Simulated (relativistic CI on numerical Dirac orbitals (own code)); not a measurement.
Radial Dirac CI calculation of Pa3+.

Command:

```sh
python run_levels.py task.json out
```

Input:

```
atom Pa  Z=91  charge=3  electrons=88
nucleus A=231  rms_radius_fm=5.6995
hamiltonian dirac-coulomb  breit=on  qed=on  c_scale=1
orbitals kli  potential=per-configuration
slater_scale 1
correlation none
mixing on
grid step=0.0125 r_max=64.9
scf mixing=0.4 start=green max_iterations=150 tolerance=1e-06 node_fill=0.05
configurations
  [Rn] 5f2
  [Rn] 5f 6d
  [Rn] 6d2
end
```

Output:

```
SCF 1: [Rn] 5f2
 iter      energy (Ha)   residual   last orbital (Ha)
    1    -27216.061997   3.35e+00     -2.90245
    2    -27267.428541   1.14e+00     -1.95627
    3    -27272.591995   3.31e-01     -1.72416
    4    -27272.951941   9.91e-02     -1.76467
    5    -27272.974186   1.61e-02     -1.74181
    6    -27272.974882   2.71e-03     -1.73708
    7    -27272.974707   1.13e-03     -1.73713
    8    -27272.974963   1.56e-04     -1.73782
    9    -27272.974939   2.08e-05     -1.73780
   10    -27272.974935   1.83e-06     -1.73780
   11    -27272.974934   3.94e-08     -1.73780
SCF 2: [Rn] 5f 6d
 iter      energy (Ha)   residual   last orbital (Ha)
    1    -27218.548172   3.26e+00     -1.65662
    2    -27267.301557   1.15e+00     -1.09584
    3    -27272.577800   3.21e-01     -0.96045
    4    -27272.893324   1.38e-01     -1.00139
    5    -27272.923217   3.34e-02     -0.98369
    6    -27272.921940   3.91e-03     -0.97390
    7    -27272.922576   1.12e-03     -0.97490
    8    -27272.922805   1.82e-04     -0.97524
    9    -27272.922778   3.28e-05     -0.97517
   10    -27272.922783   3.25e-06     -0.97518
   11    -27272.922782   8.15e-08     -0.97518
SCF 3: [Rn] 6d2
 iter      energy (Ha)   residual   last orbital (Ha)
    1    -27220.790466   3.15e+00     -1.65662
    2    -27267.104602   1.15e+00     -1.12238
    3    -27272.463572   3.16e-01     -0.99676
    4    -27272.760702   1.13e-01     -1.04513
    5    -27272.779193   3.44e-02     -1.03063
    6    -27272.778228   4.77e-03     -1.02067
    7    -27272.779064   8.83e-05     -1.02225
    8    -27272.779088   1.25e-04     -1.02226
    9    -27272.779074   2.50e-05     -1.02222
   10    -27272.779078   2.14e-06     -1.02223
   11    -27272.779077   3.44e-08     -1.02223
orbital energies (Ha): 5p3/2 -7.7183  5d3/2 -4.5432  5d5/2 -4.2759  6s -2.6659  6p1/2 -2.0432  6p3/2 -1.7378  5f5/2 -1.0860  5f7/2 -1.0595
configuration averages (Ha): Dirac-Coulomb, Breit, QED
  5f2                         -27272.974934   36.091224   25.346185
  5f 6d                       -27272.922782   36.094686   25.346830
  6d2                         -27272.779077   36.098629   25.347560
levels: no., configuration, term, J, E (cm-1), weight
   1 5f2                    3H   4                0.0  0.90
   2 5f2                    3F   2             4088.9  0.90
   3 5f2                    3H   5             4228.7  1.00
   4 5f2                    1G   4             7092.0  0.49
   5 5f2                    3F   3             7162.4  0.98
   6 5f2                    3H   6             8191.4  0.98
   7 5f 6d                  3H*  4            11951.0  0.60
   8 5f2                    3F   4            12207.2  0.56
   9 5f 6d                  3F*  2            13798.5  0.83
  10 5f2                    1D   2            15493.9  0.65
  11 5f 6d                  1G*  4            16052.7  0.48
  12 5f2                    3P   0            17158.4  0.86
  13 5f 6d                  3F*  3            17434.2  0.94
  14 5f 6d                  3H*  5            17871.1  1.00
lowest total energy -27211.590903 Ha
end: converged
```

Against the reference input this run has: SCF tolerance 1e-06. The reference run ends at -27211.590903 Ha with Breit and QED terms. The change (SCF tolerance 1e-06) leaves the energy and the levels as they were.

With so few configurations and no correlation, terms lie too far apart (by 10 to 50 % or more near neutrality), their order can be wrong, and levels of other configurations are missing. Levels that differ in their count of f electrons can be misplaced by tens of thousands of cm⁻¹.
